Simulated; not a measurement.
Reaction (isomerisation): `B/C=C(/B)CF` → `C=CBB(C)F`

Program: an electronic-structure code. Geometries: PBE0-D4/def2-TZVP. ΔE: electronic, gas phase. CCSD(T)/CBS is the MP2 limit (def2-TZVPP, def2-QZVPP) plus CCSD(T) − MP2 in def2-TZVPP, frozen cores. DFT in def2-TZVPP. One conformer a species, not always the lowest. Close contacts that the SMILES don't draw, and that count in the energies: F···B 1.81 Å in `B/C=C(/B)CF`.

Task: Is it downhill or uphill in electronic energy at CCSD(T)/CBS, and by how much? (Estimate.)

Result: Computed: Downhill: ΔE = -51.9 kcal/mol.

Task: What do these levels give: PBE0-D4, ωB97M-V, B2PLYP, HF/def2-TZVPP, HF/CBS(def2), MP2/CBS(def2)? (Estimate.)

Result: The calculation gave: PBE0-D4 -50.6, ωB97M-V -49.9, B2PLYP -52.1, HF/def2-TZVPP -55.0, HF/CBS(def2) -55.0, MP2/CBS(def2) -51.9 kcal/mol.

Largest T1 diagnostic among the species: 0.013.

The D4 term adds +1.6 kcal/mol with B3LYP and +0.8 kcal/mol with PBE0; it sums over pairs of atoms, weighted by their polarisabilities, and B3LYP, whose exchange is more repulsive, gets the larger term. From PBE to PBE0 (25 % exact exchange), in def2-TZVPP and without D4, ΔE moves by −1.0 kcal/mol.

B3LYP here is the variant with VWN-RPA as its local correlation; programs differ in this.

Wall times of runs on species here (13 atoms): PBE0-D4/def2-TZVPP single point (2 runs), 3.2 to 3.7 s each; wB97M-V/def2-TZVPP single point (2 runs), 13 to 14 s each; MP2/def2-QZVPP single point (2 runs), 36 to 37 s each; CCSD(T)/def2-TZVPP single point (2 runs), 5 to 5.2 min each. They ran on 4 threads of Arm Neoverse V1. The hosts were shared, so the times are rough. The program was a development build.
